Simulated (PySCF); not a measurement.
**A survey of 29Si NMR shifts**

All values are calculated (PySCF 2.14): σ from GIAO-PBE0/pcSseg-1, GFN2-xTB structure. Single conformer, gas phase, one averaged value for each set of equivalent atoms, non-relativistic.

Shieldings were converted by a linear fit to measured shifts: 29Si: δ = 279.94 − 0.822σ (rms 8.9 ppm, 72 shifts, 25.8 ppm with the 6 outliers that the fit left out vs TMS, solution or neat liquid). A few per cent of atoms miss by over 2 rms, more outside the fitted compound classes.

Question: Give the 29Si shifts of `C[C@H](N[SiH2][SiH3])C(F)F`, `O=C(O)C#C[SiH2]O`.

Answer: 
| compound | environment | δ (ppm) |
| --- | --- | --- |
| [CH3:1][C@H:2]([NH:3][SiH2:4][SiH3:5])[CH:6]([F:7])[F:8] | Si4: silicon bonded to N, Si, 2 H | -50.2 |
| [CH3:1][C@H:2]([NH:3][SiH2:4][SiH3:5])[CH:6]([F:7])[F:8] | Si5: silicon bonded to Si, 3 H | -106.7 |
| O=C(O)C#C[SiH2]O | silicon bonded to C, O, 2 H | -48.3 |

Question: Order these by 29Si shift, lowest first.
A. C=C(CCC)S[SiH3]
B. CC(C)S[C@H]1C[SiH2]1
C. C=C(C)S[SiH2]NC
D. C=C1O[SiH2]OC1=O
E. N#CC[C@@H]1CC[C@H]1N[SiH2]F
F. CCc1nn([SiH3])c(C)c1F

Answer: B (-123.3 ppm, silicon bonded to 2 C, 2 H, in a 3-membered ring), A (-59.3 ppm, silicon bonded to S, 3 H), F (-46.7 ppm, silicon bonded to N, 3 H), C (-34.8 ppm, silicon bonded to N, S, 2 H), E (-23.6 ppm, silicon bonded to F, N, 2 H), D (-13.1 ppm, silicon bonded to 2 O, 2 H, in a 5-membered ring).

Run times: 8 timed runs behind this (PBE0/pcSseg-1 NMR shielding; inputs of 11 to 21 atoms) took 27 s to 2 min of wall time each (median 64 s), on one thread of Arm Neoverse N1 or Intel Xeon at 2.5 GHz. The hosts were shared with other jobs, which can slow a run.
